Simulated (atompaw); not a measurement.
## C: PAW (atompaw) pseudisation with LDA (PW92), scalar-relativistic reference atom.

Input for atompaw 4.2.0.5:

```
C 6
LDA-PW scalarrelativistic loggrid 1500 logderivrange -3 5 201
2 2 0 0 0 0
2 1 1.5
0 0 0
c
v
v
2
2.05 1.90 1.50 1.05
y
0.7
n
y
0.05
n
y
0.05
n
bloechl besselshape
bessel
PWSCFOUT
UPFDX 0.0125d0 UPFXMIN -7.d0 UPFZMESH 6.d0
END
```

Command:

```bash
atompaw < C.input > C.log
```

Resulting log (summary file):

```
[... start of the log left out ...]
 Completed calculations for C (SC)

 Exchange-correlation type: LDA, Perdew-Wang correlation

 Radial integration grid is logarithmic
 r0 =   1.2320561E-03 h =   7.3923368E-03   n =      1500 rmax =   8.0000000E+01

 Scalar relativistic calculation

 SCatom converged in   1 iterations
   nz     =   6.00
   delta  =       1.672606738539E-17

 Valence Electron Orbital energies:
  n  l      occupancy      energy
   2  0      2.0000000E+00 -1.4144307E+00
   2  1      1.5000000E+00 -7.9702349E-01

 Total energy
   Total                    :      -74.58522894257955
   Valence                  :      -16.78093550490427

 PAW parameters:
       lmax =            2
         rc =    2.0590343790943506
        irc =         1005
   rc_shape =    1.9122256902262804
    rc_vloc =    1.5091417375906184
    rc_core =    1.0501785129875925

iter nodes cp cpmin cpmax 999 1 2.9099767E+01 4.4044710E+00 2.9436921E+01
iter nodes del 999 1 10.656718420810430
bsolv iter cp 1000 29.292627538129384
iter nodes cp cpmin cpmax 1000 1 2.9292628E+01 4.4044710E+00 2.9436921E+01
iter nodes del 1000 1 7.0966127781632933
terminating projector 1000
```

The run stopped because the iteration for the Blöchl projector did not settle.

The run took about 0.46 s on one core of a shared server CPU.
